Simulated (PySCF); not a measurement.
**Finite-field polarisability of F⁻ (fluorine, charge -1)**

[Ne], closed-shell 1S. Calculation: PySCF 2.14, in aug-cc-pVTZ with one added diffuse shell each of s, p, d, f type (6s5p4d3f, 62 functions); no relativity, point nucleus. Frozen: 1s2. Energy changes in a uniform field (μhartree):

```tsv
axis	F (au)	HF	MP2	CCSD	CCSD(T)
x	0.0044	-99.770	-150.487	-136.450	-152.054
x	0.0088	-400.191	-605.230	-548.892	-612.643
```

Problem. Derive α along x at CCSD(T) from the two fields.

Solution. With ΔE = −αF²/2 − γF⁴/24, α = −(16 ΔE(F) − ΔE(2F))/(6F²) = 15.67 bohr³.

Problem. And the mean polarisability at each level?

Solution. HF 10.30, MP2 15.52, CCSD 14.07, CCSD(T) 15.67 bohr³.
